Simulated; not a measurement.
Program: an electronic-structure code.

Input:

```yaml
crystal:
  periodic: [false, false, false]
  atoms:
    - { symbol: O, position_ang: [0.985264, 1.646271, -0.834644] }
    - { symbol: C, position_ang: [0.359946, 0.803994, -1.503253] }
    - { symbol: B, position_ang: [-0.540647, 0.489936, -0.305569] }
    - { symbol: Si, position_ang: [-0.026135, -0.894222, 1.071805] }
    - { symbol: H, position_ang: [0.603679, 0.579729, -2.574011] }
    - { symbol: H, position_ang: [-1.542286, 1.169209, -0.176386] }
    - { symbol: H, position_ang: [-1.012761, -2.035046, 0.984422] }
    - { symbol: H, position_ang: [1.352602, -1.459893, 0.846672] }
    - { symbol: H, position_ang: [-0.09126, -0.346276, 2.473863] }
basis:
  gaussian: { orbitals: def2-SVP }
hamiltonian:
  xc: pbe
  dispersion: d4
neb:
  order_check: false
  images: 8
  f_tol: 0.05
  max_iterations: 8
  initial_path: idpp
  climbing: false
  final_atoms:
    - { symbol: O, position_ang: [1.2088875, 0.84389977, -1.49785045] }
    - { symbol: C, position_ang: [-0.02232995, 0.69555512, -1.59466281] }
    - { symbol: B, position_ang: [-0.18287703, 0.76824209, -0.07375242] }
    - { symbol: Si, position_ang: [-0.0201897, -0.87582805, 1.08743958] }
    - { symbol: H, position_ang: [-0.54076212, 0.57775226, -2.58109698] }
    - { symbol: H, position_ang: [-0.33006437, 1.87458406, 0.41275972] }
    - { symbol: H, position_ang: [0.40691294, -2.09825013, 0.31543422] }
    - { symbol: H, position_ang: [0.94584193, -0.67186114, 2.2256824] }
```

Command:

```bash
$ dft run input.yaml --threads 1 --pin off --max-ram 2048MiB --backend cpu --events-out ev --progress --plain --runs-dir out
```

Question: Does this input run?

Answer: The input was rejected before any iteration.

```
Error: invalid value for `neb.final_atoms`: lists 8 atoms but crystal.atoms has 9 — the final endpoint must contain the same atoms in the same order
```

The PBE-D4/def2-SVP path search behind this (9 atoms in its input) lasted 0.13 s of wall time on one thread of Intel Xeon at 2.5 GHz (Skylake/Cascade Lake). The host was shared, and the program was a development build.
